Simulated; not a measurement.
Ac52+, 37 electrons, occupied as [Kr] 4d1. Method: scalar-relativistic Kohn-Sham, PBE, spin-unpolarised, spherical densities, point nucleus; computed with a radial shooting solver on a logarithmic mesh with Libxc functionals.

Normalised radial functions P(r) = r R(r), r in bohr:

r	4s	5p
0.001773	0.4230	0.0187
0.002015	0.4533	0.0229
0.00229	0.4838	0.0281
0.002582	0.5119	0.0340
0.002935	0.5407	0.0416
0.003336	0.5674	0.0509
0.003791	0.5906	0.0621
0.004309	0.6091	0.0756
0.004897	0.6210	0.0919
0.005566	0.6244	0.1113
0.006326	0.6170	0.1343
0.007132	0.5980	0.1597
0.008106	0.5626	0.1910
0.009213	0.5089	0.2272
0.01047	0.4346	0.2684
0.0119	0.3379	0.3143
0.01353	0.2180	0.3646
0.01537	0.0754	0.4179
0.01747	-0.0873	0.4724
0.0197	-0.2533	0.5218
0.02239	-0.4369	0.5689
0.02545	-0.6154	0.6047
0.02892	-0.7728	0.6226
0.03287	-0.8900	0.6147
0.03736	-0.9459	0.5730
0.04246	-0.9198	0.4898
0.04826	-0.7952	0.3602
0.05441	-0.5820	0.1960
0.06185	-0.2573	-0.0188
0.07029	0.1440	-0.2594
0.07989	0.5765	-0.4995
0.0908	0.9754	-0.7028
0.1032	1.2629	-0.8262
0.1173	1.3621	-0.8272
0.1333	1.2167	-0.6758
0.1503	0.8431	-0.3915
0.1708	0.2275	0.0317
0.1942	-0.5186	0.5032
0.2207	-1.2570	0.9090
0.2508	-1.8397	1.1221
0.285	-2.1509	1.0413
0.324	-2.1452	0.6361
0.3682	-1.8634	-0.0212
0.4151	-1.4469	-0.7170
0.4718	-0.9683	-1.3426
0.5363	-0.5614	-1.6767
0.6095	-0.2783	-1.6537
0.6927	-0.1160	-1.3438
0.7873	-0.0398	-0.9089
0.8948	-0.0110	-0.5099
1.017	-0.0024	-0.2346
1.147	-0.0004	-0.0932
1.303	-0.0001	-0.0276
1.481	0.0000	-0.0063
1.684	0.0000	-0.0011

4s: eigenvalue -3563.2 eV, 3 radial nodes at r = 0.0163, 0.0673, 0.178 bohr, <r> = 0.307 bohr, 90 % of the charge inside 0.435 bohr. 5p (empty): eigenvalue -1906.9 eV, 3 radial nodes at r = 0.0612, 0.169, 0.367 bohr, <r> = 0.546 bohr, 90 % of the charge inside 0.760 bohr.

Timing: the run behind this took 0.13 s on one thread (processor not recorded).
